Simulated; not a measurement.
The numbers below are computed, except where a source is named.
Question: Ionisation of At71+, [Ne] 3s2 3p2, to At72+, [Ne] 3s2 3p1, under several functionals. Dirac Kohn-Sham, spin-unpolarised, spherical densities, finite nucleus; open shells fill j = l - 1/2 first; a radial shooting solver on a logarithmic mesh with Libxc functionals. Known Delta-SCF values: LDA (Slater exchange, VWN5 correlation) 9359.5 eV. What does AM05 give, and what is its highest occupied eigenvalue?

Answer: 9358.1 eV by Delta-SCF; the 3p1/2 eigenvalue is -9277.6 eV. NIST: 9330 eV (theoretical).

Beside tabulated values, note that spin-unpolarised runs miss the spin-polarisation part of the exchange energy of open shells.

Run times: 12 timed runs behind this needed 0.04 to 0.05 s of wall time each (median 0.05 s), on one thread (processor not recorded).
